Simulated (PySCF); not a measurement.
SMILES CC(C)(C)[NH] (C4H10N), doublet, GFN2-xTB optimised geometry.

```
15

C     -1.39     0.48     0.00
C      0.14     0.48     0.00
C      0.64    -1.00    -0.01
C      0.69     1.15     1.27
N      0.74     1.10    -1.11
H     -1.78    -0.02     0.88
H     -1.76     1.51     0.00
H     -1.78    -0.02    -0.89
H      1.73    -1.02    -0.01
H      0.27    -1.50     0.89
H      0.27    -1.51    -0.89
H      1.78     1.19     1.23
H      0.32     2.17     1.34
H      0.38     0.60     2.16
H      0.11     1.13    -1.91
```

Density from unrestricted PBE0/def2-TZVP in PySCF at that geometry.

Minimum of the electron density along straight lines between bonded atoms, close to the bond critical point (lines longer than 1.1 times the sum of covalent radii, or with two minima, are not listed):

| bond | length / Å | ρ at the minimum / e bohr⁻³ | ∇²ρ there / e bohr⁻⁵ | position (fraction from the first atom) |
|---|---|---|---|---|
| C1–C2 | 1.536 | 0.245 | -0.61 | 0.50 |
| C2–C3 | 1.561 | [?] | -0.53 | 0.50 |
| C2–C4 | 1.539 | 0.243 | -0.60 | 0.51 |
| C2–N5 | 1.399 | [?] | -0.96 | 0.39 |
| C1–H6 | 1.087 | 0.279 | -0.96 | 0.64 |
| C1–H7 | 1.089 | 0.278 | -0.95 | 0.64 |
| C1–H8 | 1.089 | 0.278 | -0.95 | 0.64 |
| C3–H9 | 1.086 | 0.282 | -0.98 | 0.64 |
| C3–H10 | 1.087 | 0.279 | -0.96 | 0.64 |
| C3–H11 | 1.087 | 0.280 | -0.96 | 0.64 |
| C4–H12 | 1.086 | 0.281 | -0.97 | 0.64 |
| C4–H13 | 1.087 | 0.280 | -0.96 | 0.64 |
| C4–H14 | 1.087 | 0.279 | -0.96 | 0.64 |
| N5–H15 | 1.017 | [?] | -1.62 | 0.73 |

### Question
What belongs in the gaps?

### Answer

- C2–C3, ρ at the minimum / e bohr⁻³: 0.229
- C2–N5, ρ at the minimum / e bohr⁻³: 0.309
- N5–H15, ρ at the minimum / e bohr⁻³: 0.339
